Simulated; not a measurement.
The gradient vanishes at this geometry of [CFCl2]+ (point group C2v).

```xyz
4

C      0.0631     0.0000     0.0000
Cl    -0.7037     0.0000     1.4495
Cl    -0.7037     0.0000    -1.4495
F      1.3441     0.0000     0.0000
```
Charge +1, spin multiplicity 1.

**Question.** Minimum or saddle, according to PBE-D3(BJ)/def2-TZVP, restricted?

**Answer.** Minimum. Vibrational wavenumbers (cm⁻¹): 320, 432, 578, 637, 1117, 1320. The finite-difference Hessian keeps the D3 coordination weights fixed.
